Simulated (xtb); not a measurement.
Here is a job for xtb.
```
$ xtb mol.xyz --gfn 2 --gbsa water --json

# file mol.xyz
12

O      2.61718484     0.51914830    -0.01082416
C      1.42622774     0.28290845    -0.00589860
C      0.41173671     1.35470827     0.04155026
C     -0.89730690     1.09504462     0.04696421
C     -1.42622774    -0.28290845     0.00589860
O     -2.61718484    -0.51914830     0.01082416
C     -0.41173671    -1.35470827    -0.04155026
C      0.89730690    -1.09504462    -0.04696421
H      0.79604929     2.36494929     0.07169503
H     -1.63787548     1.88215271     0.08176126
H     -0.79604929    -2.36494929    -0.07169503
H      1.63787548    -1.88215271    -0.08176126
```

Estimate the partial charges in atom order that GFN2-xTB with GBSA(water) run with xtb returns for this input.

O1 -0.37, C2 0.25, C3 -0.04, C4 -0.04, C5 0.25, O6 -0.37, C7 -0.04, C8 -0.04, H9 0.10, H10 0.10, H11 0.10, H12 0.10

What is the computed total energy (GFN2-xTB with GBSA(water))?

-22.9478 Eh

What is the computed dipole moment (GFN2-xTB with GBSA(water))?

0.00 D

Estimate the HOMO-LUMO gap that GFN2-xTB with GBSA(water) returns for this input.

1.37 eV
